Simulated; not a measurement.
**Cost against result**

Saddle point of C$_{3}$H$_{12}$BN, singlet (C₃H₉B ([CH3][B]([CH3])[CH3]) + NH₃ → C₂H₈BN ([CH3][B]([CH3])[NH2]) + CH₄; bonds formed: C2–H5; dative contacts that become bonds: B1–N6; bonds broken: B1–C2, H5–N6), PBE0-D4/def2-TZVP structure:

B1  (-0.099, 0.144, -0.140)
C2  (0.766, -0.973, 1.083)
C3  (0.618, -0.096, -1.541)
C4  (-1.655, -0.159, 0.009)
H5  (0.695, 0.394, 1.035)
N6  (0.302, 1.539, 0.505)
H7  (1.859, -1.022, 1.095)
H8  (0.381, -1.062, 2.104)
H9  (0.414, -1.844, 0.532)
H10  (0.472, -1.112, -1.919)
H11  (0.197, 0.587, -2.288)
H12  (1.698, 0.086, -1.512)
H13  (-2.029, -0.018, 1.030)
H14  (-2.223, 0.520, -0.638)
H15  (-1.915, -1.178, -0.291)
H16  (-0.430, 2.078, 0.940)
H17  (0.952, 2.116, -0.004)
(Å)

Barriers are electronic and count from the start structure reached by relaxing down the imaginary mode.

Computed with an electronic-structure code (basis: as named in each row); correlated methods freeze the cores. B3LYP uses VWN-RPA correlation. Extrapolation: Hartree–Fock as exp(−7.88 √X), correlation as X^−2.97.

Times are rough, for one single point on 8 threads of a shared host (Intel Xeon 6975P-C).

The estimate by CCSD(T) at an estimated basis limit (MP2 extrapolated from triple and quadruple zeta, plus CCSD(T) − MP2 in triple zeta) is 172.9 kJ/mol.

```json
{"method": "HF", "basis": "STO-3G", "time (s)": "under 1", "barrier (kJ/mol)": "316.8", "method less estimate": "143.9"}
{"method": "PBE-D4", "basis": "STO-3G", "time (s)": "under 1", "barrier (kJ/mol)": "204.0", "method less estimate": "31.0"}
{"method": "SPW92", "basis": "def2-SVP", "time (s)": "under 1", "barrier (kJ/mol)": "125.9", "method less estimate": "-47.1"}
{"method": "B3LYP-D4", "basis": "6-31G", "time (s)": "under 1", "barrier (kJ/mol)": "174.1", "method less estimate": "1.1"}
{"method": "PBE-D4", "basis": "def2-SVP", "time (s)": "under 1", "barrier (kJ/mol)": "141.8", "method less estimate": "-31.1"}
{"method": "PBE0-D4", "basis": "def2-SVP", "time (s)": "under 1", "barrier (kJ/mol)": "156.8", "method less estimate": "-16.1"}
{"method": "SPW92", "basis": "def2-TZVPP", "time (s)": "under 1", "barrier (kJ/mol)": "131.0", "method less estimate": "-41.9"}
{"method": "PBE-D4", "basis": "def2-TZVPP", "time (s)": "under 1", "barrier (kJ/mol)": "145.5", "method less estimate": "-27.5"}
{"method": "BLYP-D4", "basis": "def2-TZVPP", "time (s)": "1", "barrier (kJ/mol)": "157.8", "method less estimate": "-15.1"}
{"method": "BHLYP-D4", "basis": "def2-TZVPP", "time (s)": "1", "barrier (kJ/mol)": "182.8", "method less estimate": "9.9"}
{"method": "B3LYP-D4", "basis": "def2-TZVPP", "time (s)": "1", "barrier (kJ/mol)": "166.7", "method less estimate": "-6.2"}
{"method": "wB97M-V", "basis": "def2-SVP", "time (s)": "1", "barrier (kJ/mol)": "163.9", "method less estimate": "-9.0"}
{"method": "PBE0-D4", "basis": "def2-TZVPP", "time (s)": "1", "barrier (kJ/mol)": "158.5", "method less estimate": "-14.4"}
{"method": "CAM-B3LYP-D4", "basis": "def2-TZVPP", "time (s)": "1", "barrier (kJ/mol)": "169.1", "method less estimate": "-3.8"}
{"method": "r2SCAN-D4", "basis": "def2-TZVPP", "time (s)": "2", "barrier (kJ/mol)": "154.8", "method less estimate": "-18.2"}
{"method": "r2SCAN0-D4", "basis": "def2-TZVPP", "time (s)": "2", "barrier (kJ/mol)": "163.7", "method less estimate": "-9.2"}
{"method": "CCSD(T)", "basis": "def2-SVP", "time (s)": "2", "barrier (kJ/mol)": "184.0", "method less estimate": "11.0"}
{"method": "B2PLYP", "basis": "def2-TZVPP", "time (s)": "3", "barrier (kJ/mol)": "169.5", "method less estimate": "-3.4"}
{"method": "PBE-QIDH", "basis": "def2-TZVPP", "time (s)": "3", "barrier (kJ/mol)": "168.2", "method less estimate": "-4.7"}
{"method": "B97M-V", "basis": "def2-TZVPP", "time (s)": "3", "barrier (kJ/mol)": "167.4", "method less estimate": "-5.5"}
{"method": "RPA on PBE", "basis": "def2-TZVPP", "time (s)": "3", "barrier (kJ/mol)": "174.6", "method less estimate": "1.7"}
{"method": "wB97X-V", "basis": "def2-TZVPP", "time (s)": "3", "barrier (kJ/mol)": "168.8", "method less estimate": "-4.2"}
{"method": "wB97M-V", "basis": "def2-TZVPP", "time (s)": "3", "barrier (kJ/mol)": "166.9", "method less estimate": "-6.0"}
{"method": "MP2", "basis": "def2-QZVPP", "time (s)": "14", "barrier (kJ/mol)": "166.6", "method less estimate": "-6.4"}
{"method": "CCSD(T)", "basis": "def2-TZVPP", "time (s)": "48", "barrier (kJ/mol)": "174.9", "method less estimate": "1.9"}
```

All methods are single points on the PBE0-D4 structures.

T1 diagnostic: at most 0.010.

The step is the kind of exchange with an N–H group that builds nitride films in atomic layer and chemical vapour deposition.

Labels in which every atom is bracketed show which atoms are joined, not bond orders.
